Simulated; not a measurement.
As, configuration [Ar] 3d10 4s2 4p3.

Calculated with a radial shooting solver on a logarithmic mesh with Libxc functionals: scalar-relativistic Kohn-Sham, PBE, spin-unpolarised, spherical densities, finite nucleus; Fermi nuclear charge, rms radius 4.0968 fm.

Energy parts (hartree):
total: -2260.79156
kinetic: 2304.28689
electron-nucleus: -5449.30490
Hartree: 967.83187
exchange-correlation: -83.60542

Orbitals (lengths in bohr, moments of r in powers of bohr; r(max) is where P^2 peaks):
| orbital | occ. | eigenvalue (hartree) | <1/r> | r(max) | <r^4> |
|---|---|---|---|---|---|
| 1s | 2 | -430.6784 | 33.47 | 0.02974 | 0.00001999 |
| 2s | 2 | -54.63679 | 7.368 | 0.1701 | 0.004070 |
| 2p | 6 | -47.90840 | 7.220 | 0.1363 | 0.002973 |
| 3s | 2 | -6.99351 | 2.385 | 0.5217 | 0.2732 |
| 3p | 6 | -4.91257 | 2.232 | 0.5210 | 0.3456 |
| 3d | 10 | -1.49370 | 1.908 | 0.4770 | 0.7998 |
| 4s | 2 | -0.53265 | 0.6796 | 1.617 | 31.37 |
| 4p | 3 | -0.19091 | 0.5147 | 1.985 | 114.4 |

The highest occupied level is 4p at -5.195 eV. The density falls to 0.001 e/bohr^3 at r = 4.39 bohr.

The calculation behind this needed 0.08 s on one thread (processor not recorded).
